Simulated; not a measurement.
## Molecular dynamics of BClH3OSi, charge +1

Input:

```yaml
crystal:
  periodic: [false, false, false]
  atoms:
    - { symbol: O, position_ang: [-0.004475, -1.537539, -0.358088] }
    - { symbol: B, position_ang: [-0.585824, -0.345386, -0.431094] }
    - { symbol: Si, position_ang: [0.379459, 1.200836, 0.478514] }
    - { symbol: Cl, position_ang: [1.52513, 0.45467, 2.184837] }
    - { symbol: H, position_ang: [-0.168705, -2.434715, -0.713654] }
    - { symbol: H, position_ang: [-1.601915, -0.131392, -1.036502] }
    - { symbol: H, position_ang: [0.428561, 2.697016, 0.305836] }
total_charge: 1
basis:
  gaussian: { orbitals: "6-31G" }
hamiltonian:
  xc: b3lyp
md:
  timestep: 1.0
  n_steps: 266
  ensemble: nve
  temperature: 400.0
  initial_velocities: maxwell_boltzmann
  seed: 373339
scf:
  lower_state_search: "off"
```

Command:

```bash
$ dft run input.yaml --threads 1 --pin off --max-ram 2048MiB --backend cpu --events-out ev --progress --plain --runs-dir out
```

It goes on from the last frame of an earlier run, with new velocities.

Output, in part (one step line in 5, the closing report, with atoms numbered from 0; the dipole of an ion depends on the origin):

```
md step     0: t =     0.00 fs  T =   400.0 K  F+E_penalty+E_count = -23163.40652662 eV  E_kin = 0.258520 eV  conserved = -23163.14800662 eV  (14 SCF iters)
md step     5: t =     5.00 fs  T =   437.0 K  F+E_penalty+E_count = -23163.43024379 eV  E_kin = 0.282445 eV  conserved = -23163.14779919 eV  (20 SCF iters)
md step    10: t =    10.00 fs  T =   369.0 K  F+E_penalty+E_count = -23163.38612069 eV  E_kin = 0.238459 eV  conserved = -23163.14766193 eV  (21 SCF iters)
md step    15: t =    15.00 fs  T =   343.8 K  F+E_penalty+E_count = -23163.37026894 eV  E_kin = 0.222213 eV  conserved = -23163.14805593 eV  (20 SCF iters)
md step    20: t =    20.00 fs  T =   302.4 K  F+E_penalty+E_count = -23163.34305326 eV  E_kin = 0.195423 eV  conserved = -23163.14763030 eV  (19 SCF iters)
md step    25: t =    25.00 fs  T =   230.2 K  F+E_penalty+E_count = -23163.29653683 eV  E_kin = 0.148767 eV  conserved = -23163.14777022 eV  (20 SCF iters)
md step    30: t =    30.00 fs  T =   186.5 K  F+E_penalty+E_count = -23163.26781044 eV  E_kin = 0.120532 eV  conserved = -23163.14727802 eV  (21 SCF iters)
md step    35: t =    35.00 fs  T =   411.3 K  F+E_penalty+E_count = -23163.41369892 eV  E_kin = 0.265853 eV  conserved = -23163.14784633 eV  (21 SCF iters)
md step    40: t =    40.00 fs  T =   517.9 K  F+E_penalty+E_count = -23163.48293050 eV  E_kin = 0.334725 eV  conserved = -23163.14820513 eV  (20 SCF iters)
md step    45: t =    45.00 fs  T =   419.5 K  F+E_penalty+E_count = -23163.41895216 eV  E_kin = 0.271135 eV  conserved = -23163.14781746 eV  (20 SCF iters)
md step    50: t =    50.00 fs  T =   363.9 K  F+E_penalty+E_count = -23163.38279726 eV  E_kin = 0.235218 eV  conserved = -23163.14757900 eV  (20 SCF iters)
md step    55: t =    55.00 fs  T =   288.2 K  F+E_penalty+E_count = -23163.33403759 eV  E_kin = 0.186282 eV  conserved = -23163.14775533 eV  (20 SCF iters)
md step    60: t =    60.00 fs  T =   236.2 K  F+E_penalty+E_count = -23163.30046865 eV  E_kin = 0.152668 eV  conserved = -23163.14780064 eV  (20 SCF iters)
md step    65: t =    65.00 fs  T =   304.2 K  F+E_penalty+E_count = -23163.34388016 eV  E_kin = 0.196617 eV  conserved = -23163.14726296 eV  (20 SCF iters)
md step    70: t =    70.00 fs  T =   491.3 K  F+E_penalty+E_count = -23163.46578625 eV  E_kin = 0.317508 eV  conserved = -23163.14827798 eV  (20 SCF iters)
md step    75: t =    75.00 fs  T =   494.5 K  F+E_penalty+E_count = -23163.46803808 eV  E_kin = 0.319582 eV  conserved = -23163.14845597 eV  (20 SCF iters)
md step    80: t =    80.00 fs  T =   323.5 K  F+E_penalty+E_count = -23163.35625547 eV  E_kin = 0.209079 eV  conserved = -23163.14717671 eV  (20 SCF iters)
md step    85: t =    85.00 fs  T =   288.1 K  F+E_penalty+E_count = -23163.33370653 eV  E_kin = 0.186228 eV  conserved = -23163.14747889 eV  (21 SCF iters)
md step    90: t =    90.00 fs  T =   344.3 K  F+E_penalty+E_count = -23163.37031488 eV  E_kin = 0.222513 eV  conserved = -23163.14780150 eV  (20 SCF iters)
md step    95: t =    95.00 fs  T =   403.3 K  F+E_penalty+E_count = -23163.40818534 eV  E_kin = 0.260640 eV  conserved = -23163.14754511 eV  (20 SCF iters)
md step   100: t =   100.00 fs  T =   427.4 K  F+E_penalty+E_count = -23163.42443914 eV  E_kin = 0.276246 eV  conserved = -23163.14819311 eV  (20 SCF iters)
md step   105: t =   105.00 fs  T =   297.8 K  F+E_penalty+E_count = -23163.34022433 eV  E_kin = 0.192474 eV  conserved = -23163.14775017 eV  (21 SCF iters)
md step   110: t =   110.00 fs  T =   246.2 K  F+E_penalty+E_count = -23163.30633076 eV  E_kin = 0.159098 eV  conserved = -23163.14723312 eV  (21 SCF iters)
md step   115: t =   115.00 fs  T =   334.2 K  F+E_penalty+E_count = -23163.36390202 eV  E_kin = 0.215970 eV  conserved = -23163.14793213 eV  (20 SCF iters)
md step   120: t =   120.00 fs  T =   352.8 K  F+E_penalty+E_count = -23163.37586305 eV  E_kin = 0.227997 eV  conserved = -23163.14786634 eV  (20 SCF iters)
md step   125: t =   125.00 fs  T =   354.7 K  F+E_penalty+E_count = -23163.37625740 eV  E_kin = 0.229214 eV  conserved = -23163.14704348 eV  (21 SCF iters)
md step   130: t =   130.00 fs  T =   536.3 K  F+E_penalty+E_count = -23163.49479717 eV  E_kin = 0.346610 eV  conserved = -23163.14818671 eV  (20 SCF iters)
md step   135: t =   135.00 fs  T =   559.5 K  F+E_penalty+E_count = -23163.51030930 eV  E_kin = 0.361582 eV  conserved = -23163.14872698 eV  (20 SCF iters)
md step   140: t =   140.00 fs  T =   274.2 K  F+E_penalty+E_count = -23163.32413348 eV  E_kin = 0.177219 eV  conserved = -23163.14691468 eV  (21 SCF iters)
md step   145: t =   145.00 fs  T =   276.1 K  F+E_penalty+E_count = -23163.32589696 eV  E_kin = 0.178469 eV  conserved = -23163.14742759 eV  (20 SCF iters)
md step   150: t =   150.00 fs  T =   473.2 K  F+E_penalty+E_count = -23163.45422048 eV  E_kin = 0.305841 eV  conserved = -23163.14837992 eV  (20 SCF iters)
md step   155: t =   155.00 fs  T =   493.5 K  F+E_penalty+E_count = -23163.46645097 eV  E_kin = 0.318977 eV  conserved = -23163.14747430 eV  (20 SCF iters)
md step   160: t =   160.00 fs  T =   468.0 K  F+E_penalty+E_count = -23163.45051058 eV  E_kin = 0.302485 eV  conserved = -23163.14802576 eV  (20 SCF iters)
md step   165: t =   165.00 fs  T =   347.7 K  F+E_penalty+E_count = -23163.37258698 eV  E_kin = 0.224717 eV  conserved = -23163.14787013 eV  (19 SCF iters)
md step   170: t =   170.00 fs  T =   260.9 K  F+E_penalty+E_count = -23163.31589759 eV  E_kin = 0.168648 eV  conserved = -23163.14724929 eV  (20 SCF iters)
md step   175: t =   175.00 fs  T =   282.7 K  F+E_penalty+E_count = -23163.33042363 eV  E_kin = 0.182679 eV  conserved = -23163.14774500 eV  (20 SCF iters)
md step   180: t =   180.00 fs  T =   302.2 K  F+E_penalty+E_count = -23163.34306406 eV  E_kin = 0.195308 eV  conserved = -23163.14775607 eV  (21 SCF iters)
md step   185: t =   185.00 fs  T =   368.0 K  F+E_penalty+E_count = -23163.38517431 eV  E_kin = 0.237836 eV  conserved = -23163.14733828 eV  (21 SCF iters)
md step   190: t =   190.00 fs  T =   518.8 K  F+E_penalty+E_count = -23163.48333646 eV  E_kin = 0.335295 eV  conserved = -23163.14804106 eV  (20 SCF iters)
md step   195: t =   195.00 fs  T =   567.3 K  F+E_penalty+E_count = -23163.51525120 eV  E_kin = 0.366654 eV  conserved = -23163.14859730 eV  (20 SCF iters)
md step   200: t =   200.00 fs  T =   327.8 K  F+E_penalty+E_count = -23163.35894688 eV  E_kin = 0.211881 eV  conserved = -23163.14706567 eV  (20 SCF iters)
md step   205: t =   205.00 fs  T =   286.1 K  F+E_penalty+E_count = -23163.33222838 eV  E_kin = 0.184932 eV  conserved = -23163.14729652 eV  (20 SCF iters)
md step   210: t =   210.00 fs  T =   488.3 K  F+E_penalty+E_count = -23163.46406365 eV  E_kin = 0.315620 eV  conserved = -23163.14844372 eV  (20 SCF iters)
md step   215: t =   215.00 fs  T =   471.2 K  F+E_penalty+E_count = -23163.45188135 eV  E_kin = 0.304554 eV  conserved = -23163.14732736 eV  (20 SCF iters)
md step   220: t =   220.00 fs  T =   484.8 K  F+E_penalty+E_count = -23163.46127867 eV  E_kin = 0.313350 eV  conserved = -23163.14792890 eV  (20 SCF iters)
md step   225: t =   225.00 fs  T =   469.1 K  F+E_penalty+E_count = -23163.45126506 eV  E_kin = 0.303195 eV  conserved = -23163.14806959 eV  (20 SCF iters)
md step   230: t =   230.00 fs  T =   379.7 K  F+E_penalty+E_count = -23163.39309223 eV  E_kin = 0.245430 eV  conserved = -23163.14766216 eV  (20 SCF iters)
md step   235: t =   235.00 fs  T =   288.1 K  F+E_penalty+E_count = -23163.33383297 eV  E_kin = 0.186186 eV  conserved = -23163.14764679 eV  (20 SCF iters)
md step   240: t =   240.00 fs  T =   323.9 K  F+E_penalty+E_count = -23163.35701959 eV  E_kin = 0.209317 eV  conserved = -23163.14770228 eV  (21 SCF iters)
md step   245: t =   245.00 fs  T =   438.1 K  F+E_penalty+E_count = -23163.43092280 eV  E_kin = 0.283174 eV  conserved = -23163.14774832 eV  (20 SCF iters)
md step   250: t =   250.00 fs  T =   449.7 K  F+E_penalty+E_count = -23163.43817619 eV  E_kin = 0.290610 eV  conserved = -23163.14756577 eV  (19 SCF iters)
md step   255: t =   255.00 fs  T =   499.2 K  F+E_penalty+E_count = -23163.47105421 eV  E_kin = 0.322611 eV  conserved = -23163.14844316 eV  (20 SCF iters)
md step   260: t =   260.00 fs  T =   338.2 K  F+E_penalty+E_count = -23163.36578984 eV  E_kin = 0.218566 eV  conserved = -23163.14722373 eV  (21 SCF iters)
md step   265: t =   265.00 fs  T =   300.2 K  F+E_penalty+E_count = -23163.34160788 eV  E_kin = 0.194045 eV  conserved = -23163.14756297 eV  (20 SCF iters)
md step   266: t =   266.00 fs  T =   315.4 K  F+E_penalty+E_count = -23163.35136467 eV  E_kin = 0.203843 eV  conserved = -23163.14752121 eV  (20 SCF iters)
Total energy: -23163.35159091 eV, -851.2374702824 hartree
Atom 0 at    -0.872375    -1.498209    -0.681295 Å, force     1.139038     1.212661    -0.146551 eV/Å
Atom 1 at     0.190763    -0.656225    -0.748840 Å, force    -0.735504    -0.292444     0.673876 eV/Å
Atom 2 at     0.234101     0.915973     0.828561 Å, force    -2.056937    -0.160483    -1.268688 eV/Å
Atom 3 at     1.773557     0.780563     2.148609 Å, force     1.433547    -0.076262     1.165851 eV/Å
Atom 4 at    -1.128008    -2.239176    -1.269121 Å, force     0.248993     0.109014     0.079063 eV/Å
Atom 5 at     1.205861    -0.545208    -1.363645 Å, force    -0.397772    -0.358494    -0.232327 eV/Å
Atom 6 at    -0.659706     2.100210     1.247018 Å, force     0.368635    -0.433993    -0.271224 eV/Å
Dipole moment:    -0.546215    -0.128511    -0.836163 e Å
```

All steps were run. The conserved energy stayed within 0.16 meV per atom of its start (net change 0.069 meV per atom), so the integration is sound. A run of 0.27 ps of so small a system gives no equilibrium averages. Limits of this set-up: no polarisation functions.

The same pairs are bonded in the first frame and the last. Pairs count as bonded within 1.25 times the sum of covalent radii (0.12 Å more for H–H).

Last frame:

```xyz
7
Properties=species:S:1:pos:R:3
O -0.872 -1.498 -0.681
B 0.191 -0.656 -0.749
Si 0.234 0.916 0.829
Cl 1.774 0.781 2.149
H -1.128 -2.239 -1.269
H 1.206 -0.545 -1.364
H -0.660 2.100 1.247
```

Run time: 6.5 min on 1 thread of Arm Neoverse V2, on a shared host, peak memory 0.094 GiB.
